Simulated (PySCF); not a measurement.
A species of formula C2H10BN has this rotational fingerprint, computed with PBE0-D3(BJ)/def2-SVP geometry optimisation, gas phase in PySCF 2.14.0:

* Rotational constants: A = 21504, B = 3511, C = 3277 MHz
* Dipole components: |μa| = 3.98 D, |μb| = 3.38 D, |μc| = 0.00 D
* Inertial defect: -13.23 u·Å²
* κ: -0.97

Question: Which structure is it? (One computed conformer of each.)
A. `C[BH-](C)[NH3+]`
B. `[CH3:1][BH2-:2][NH2+:3][CH3:4]` with C1–B2–N3–C4 180°
C. `[BH3-][NH+](C)C`

Answer: B. It is C[BH2-][NH2+]C, a near-prolate asymmetric top, point group Cs. The candidates at the same level (rigid rotor, commonest isotopes):

```
         SMILES  A (MHz)  B (MHz)  C (MHz)  μa (D)  μb (D)  μc (D)  Δ (u·Å²)  point group                        rotor
[BH3-][NH+](C)C     8191     7701     4629    5.22    0.04    1.34    -18.15           Cs               asymmetric top
 C[BH2-][NH2+]C    21504     3511     3277    3.98    3.38    0.00    -13.23           Cs  near-prolate asymmetric top
C[BH-](C)[NH3+]     7010     6767     3990    0.00    4.77    1.63    -20.13           Cs               asymmetric top
```

`C[BH-](C)[NH3+]` has B 93 % too high; `[BH3-][NH+](C)C` has B 119 % too high. In the right answer the mirror of this Cs structure is the ab plane, so μc vanishes by symmetry. No structure here is proved a minimum.

Time and hardware: 3 timed runs behind this (PBE0-D3(BJ)/def2-SVP geometry optimisation; inputs of 14 atoms) took 14 to 35 s of wall time each, on one thread of Arm Neoverse V1 or Arm Neoverse V2 (where recorded). Some hosts were shared with other jobs, which can slow a run.
